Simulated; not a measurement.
Computed with an electronic-structure code on PBE0-D4/def2-TZVP structures; ΔE is electronic, products minus reactants. CBS: MP2 limit from def2 TZ/QZ plus the TZ coupled-cluster correction, frozen cores. Functionals use def2-TZVPP. One conformer a species, not always the lowest.

Consider the formal exchange of groups at the Al–S bond: `C[O][Al]([NH2])[SH]` + `CC(N)(F)F` → `C[O][Al]([CH3])[NH2]` + `NC(F)(F)S`.

`C[O][Al]([NH2])[SH]`:

```xyz
11

C    -0.332    0.090   -1.952
O    -0.258   -0.510   -0.698
Al    0.141   -0.066    0.873
N     0.055   -1.277    2.141
S     0.759    1.971    1.370
H     0.362   -0.394   -2.648
H    -0.086    1.160   -1.927
H    -1.343   -0.008   -2.360
H     0.275   -1.114    3.109
H    -0.222   -2.234    1.995
H     0.647    2.383    0.096
```

`CC(N)(F)F`:

Cartesian coordinates in Å:
```
C 1.160 -0.007 -0.026
C -0.299 0.091 -0.375
N -1.151 -0.473 0.589
F -0.601 1.421 -0.621
F -0.543 -0.530 -1.561
H 1.438 -1.053 0.089
H 1.360 0.526 0.904
H 1.747 0.445 -0.824
H -2.121 -0.352 0.325
H -0.992 -0.070 1.502
```

`C[O][Al]([CH3])[NH2]`:

Z-matrix (Å, degrees):
```
C
O 1 1.393
H 1 1.096 2 110.4
H 1 1.096 2 110.4 3 118.9
H 1 1.099 2 112.9 3 -120.5
Al 2 1.693 1 134.2 3 120.6
N 6 1.765 2 115.4 1 180.0
C 6 1.946 2 122.0 1 -0.0
H 7 1.007 6 124.7 2 0.0
H 7 1.006 6 124.9 2 180.0
H 8 1.093 6 112.0 2 -180.0
H 8 1.094 6 111.3 2 59.5
H 8 1.094 6 111.4 2 -59.5
```

`NC(F)(F)S`:

Z-matrix (Å, degrees):
```
C
F 1 1.350
F 1 1.350 2 107.0
N 1 1.405 2 108.8 3 117.3
S 1 1.829 2 109.4 3 -118.4
H 4 1.011 1 111.6 2 59.7
H 4 1.011 1 111.6 2 -175.8
H 5 1.344 1 95.7 2 58.4
```

| level | ΔE (kcal/mol) |
| --- | --- |
| B97M-V | 36.0 |
| CCSD/def2-TZVPP | 38.0 |
| CCSD(T)/def2-TZVPP | 37.2 |
| SCS-MP2/def2-QZVPP | 37.6 |

What does CCSD(T)/CBS give? (An estimate is asked.)

Computed: +37.1 kcal/mol. The listed levels differ from it by -1.1, 0.9, 0.1, 0.5 kcal/mol.

Largest T1 diagnostic among the species: 0.012.

In def2-TZVPP, CCSD(T) changes the Hartree–Fock value by −3.8 kcal/mol (the triples alone add −0.8 kcal/mol) and MP2 changes it by −3.4 kcal/mol. From PBE to PBE0 (25 % exact exchange), in def2-TZVPP and without D4, ΔE moves by +2.4 kcal/mol.

CCSD(T)/CBS has its own doubt, a few kJ/mol and more with outer-core shells, so smaller differences from it don't rank the levels.

Wall-clock times of runs on species here (8 to 13 atoms): PBE0-D4/def2-TZVPP single point (4 runs), 1.1 to 3.6 s each; B97M-V/def2-TZVPP single point (4 runs), 2.5 to 11 s each; MP2/def2-QZVPP single point (4 runs), 9 to 32 s each; PBE0-D4/def2-TZVP relaxation (4 runs), 8.5 to 65 s each; PBE0-D4/def2-TZVP vibrational analysis (4 runs), 48 s to 3.1 min each; CCSD(T)/def2-TZVPP single point (4 runs), 25 s to 3.7 min each. They ran on 2 to 4 threads of various Arm Neoverse and Intel Xeon processors. The hosts were shared, and the program was a development build.
